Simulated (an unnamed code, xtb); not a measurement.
Breaking the Se1–Se2 bond in Se2 (multiplicity 3 held). Energies count from the point at 2.188 Å.


| level | energy at R = 8.753 Å (kcal/mol) |
|---|---|
| GFN2-xTB | 81.87 |
| RO-HF/cc-pVTZ | 158.69 |
| U-HF/cc-pVTZ | 42.65 |
| RO-PBE/cc-pVTZ | 125.92 |
| U-PBE/cc-pVTZ | 103.42 |
| RO-r2SCAN/cc-pVTZ | 138.15 |
| RO-B3LYP/cc-pVTZ | 145.34 |
| U-B3LYP/cc-pVTZ | 91.51 |
| RO-wB97X-V/cc-pVTZ | 232.40 |
| U-wB97X-V/cc-pVTZ | 89.16 |
| RO-MP2/cc-pVTZ | 29.19 |
| U-MP2/cc-pVTZ | 90.86 |
| U-SCS-MP2/cc-pVTZ | 83.69 |
| U-CCSD/cc-pVTZ | 79.21 |
| RO-CCSD(T)/cc-pVTZ | 61.47 |
| U-CCSD(T)/cc-pVTZ | 83.44 |
| CASSCF(12,8)/cc-pVTZ | 60.75 |
| SC-NEVPT2 on CASSCF(12,8)/cc-pVTZ | 76.25 |
| FIC-NEVPT4(SD) on CASSCF(12,8)/cc-pVTZ | 75.89 |
| FIC-MRCISD on CASSCF(12,8)/cc-pVTZ | 73.13 |
| FIC-MRCISD+Q on CASSCF(12,8)/cc-pVTZ | 75.06 |

The rows run from 29.19 (RO-MP2/cc-pVTZ) to 232.40 kcal/mol (RO-wB97X-V/cc-pVTZ). In cc-pVTZ the value moves U-HF 42.65, U-MP2 90.86, U-CCSD 79.21, U-CCSD(T) 83.44, a shift of 40.79 from U-HF to U-CCSD(T). The 3 U-functionals in cc-pVTZ without D3 or D4 span 14.26, from U-wB97X-V to U-PBE. The RO-CCSD(T) value, 61.47, lies below the 73.13 to 76.25 of the NEVPT and MRCI levels because coupled cluster on one restricted determinant breaks down at so long a bond: it is a failure of the method, not the bond's true energy.

R- and RO- levels are restricted; in cc, def2 and unpolarised 6-31G sets they are followed outwards from rest. U- levels take the lowest unrestricted solution at each point, which mixes spins at long bonds. Active spaces are followed from rest. Levels need not reach the same state.

Cores are frozen in the correlated methods. Filled d and f shells under p-block atoms count as core.

Doubts at one or more of the structures used: a restricted determinant that unrestricted orbitals would lower (RO-HF/cc-pVTZ, RO-PBE/cc-pVTZ, RO-r2SCAN/cc-pVTZ, RO-B3LYP/cc-pVTZ, RO-wB97X-V/cc-pVTZ, RO-MP2/cc-pVTZ, RO-CCSD(T)/cc-pVTZ); a spin-contaminated determinant (U-HF/cc-pVTZ, U-PBE/cc-pVTZ, U-B3LYP/cc-pVTZ, U-wB97X-V/cc-pVTZ, U-MP2/cc-pVTZ, U-SCS-MP2/cc-pVTZ, U-CCSD/cc-pVTZ, U-CCSD(T)/cc-pVTZ); the program's own flag: large difference (U-CCSD/cc-pVTZ, U-CCSD(T)/cc-pVTZ); T1 above 0.05 (RO-CCSD(T)/cc-pVTZ); other coupled-cluster roots lie near (RO-CCSD(T)/cc-pVTZ).

Programs: unnamed code; xtb for the GFN methods.  The GFN methods have no spin term and hold the electronic entropy of 300 K.
